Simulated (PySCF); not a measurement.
A species of formula C5H15NSi2 has this rotational fingerprint, computed with PBE0-D3(BJ)/def2-SVP geometry optimisation, gas phase (PySCF 2.14.0):

| Quantity | Value |
| --- | --- |
| Rotational constants | A = 2808, B = 714.1, C = 593.9 MHz |
| Dipole components | \|μa\| = 0.10 D, \|μb\| = 0.06 D, \|μc\| = 0.04 D |
| Inertial defect | -36.76 u·Å² |
| κ | -0.89 |

Question: Which candidate fits, each taken in the one conformer that was computed?
A. `[CH3:1][CH:2]([CH3:3])[N:4]1[SiH2:5][CH2:6][CH2:7][SiH2:8]1` with C1–C2–N4–Si5 95°, C2–N4–Si5–C6 175°, N4–Si5–C6–C7 30°, Si5–C6–C7–Si8 -37°, C6–C7–Si8–N4 30°
B. `[CH3:1]/[CH:2]=[CH:3]/[CH2:4][SiH2:5][SiH2:6][NH:7][CH3:8]` with C2–C3–C4–Si5 -102°, C3–C4–Si5–Si6 53°, C4–Si5–Si6–N7 167°, Si5–Si6–N7–C8 -54°
C. `[CH3:1][CH2:2][CH2:3][C@@H:4]1[CH2:5][SiH2:6][NH:7][SiH2:8]1` with C1–C2–C3–C4 -178°, C2–C3–C4–C5 -62°, C3–C4–C5–Si6 -164°, C4–C5–Si6–N7 30°, C5–Si6–N7–Si8 -10°, Si6–N7–Si8–C4 -9°
D. `[CH3:1][SiH2:2]/[CH:3]=[CH:4]\[SiH2:5][N:6]([CH3:7])[CH3:8]` with C1–Si2–C3–C4 -99°, C3–C4–Si5–N6 48°, C4–Si5–N6–C7 -144°
E. `[CH3:1]/[CH:2]=[CH:3]\[CH2:4][SiH2:5][SiH2:6][NH:7][CH3:8]` with C2–C3–C4–Si5 -98°, C3–C4–Si5–Si6 64°, C4–Si5–Si6–N7 179°, Si5–Si6–N7–C8 -53°

Answer: C. It is CCC[C@@H]1C[SiH2]N[SiH2]1, an asymmetric top, point group C1. The candidates at the same level (rigid rotor, commonest isotopes):

| SMILES | A (MHz) | B (MHz) | C (MHz) | μa (D) | μb (D) | μc (D) | Δ (u·Å²) | point group | rotor |
| --- | --- | --- | --- | --- | --- | --- | --- | --- | --- |
| CCC[C@@H]1C[SiH2]N[SiH2]1 | 2808 | 714.1 | 593.9 | 0.10 | 0.06 | 0.04 | -36.76 | C1 | asymmetric top |
| C/C=C\C[SiH2][SiH2]NC | 2322 | 687.1 | 572.3 | 0.69 | 0.52 | 0.19 | -70.01 | C1 | asymmetric top |
| C/C=C/C[SiH2][SiH2]NC | 2204 | 660.0 | 537.1 | 0.47 | 0.56 | 0.29 | -53.95 | C1 | asymmetric top |
| C[SiH2]/C=C\[SiH2]N(C)C | 1635 | 1089 | 828.1 | 0.32 | 0.83 | 1.01 | -162.65 | C1 | asymmetric top |
| CC(C)N1[SiH2]CC[SiH2]1 | 2193 | 1064 | 866.0 | 0.00 | 0.01 | 0.02 | -121.82 | C1 | asymmetric top |

`C[SiH2]/C=C\[SiH2]N(C)C` has B 53 % too high; `C/C=C\C[SiH2][SiH2]NC` has A 17 % too low; `C/C=C/C[SiH2][SiH2]NC` has A 22 % too low; `CC(C)N1[SiH2]CC[SiH2]1` has B 49 % too high. No structure here is proved a minimum.

Time and hardware: 5 timed runs behind this (PBE0-D3(BJ)/def2-SVP geometry optimisation; inputs of 23 atoms) took 2.3 to 6.8 min of wall time each (median 5 min), on one thread of various AMD EPYC, Arm Neoverse and Intel Xeon processors. The hosts were shared, so the times are rough.
